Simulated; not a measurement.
The gradient vanishes at this geometry of [HSiO]+ (H bound to Si, point group Cs).

```xyz
3

O      1.3003    -0.2406     0.2619
Si    -0.0275     0.4279    -0.4187
H     -1.2729    -0.1874     0.1569
```
Charge +1, spin multiplicity 3.

Problem. Is this stationary point a minimum or a saddle point for CAM-B3LYP/def2-TZVP, unrestricted? Give the evidence from the Hessian.

Solution. Minimum. Harmonic wavenumbers (cm⁻¹): 617, 949, 2053. At this level the state lies 44.7 kcal/mol above the linear H–Si–O minimum found at multiplicity 1. At this point <S²> = 2.01.
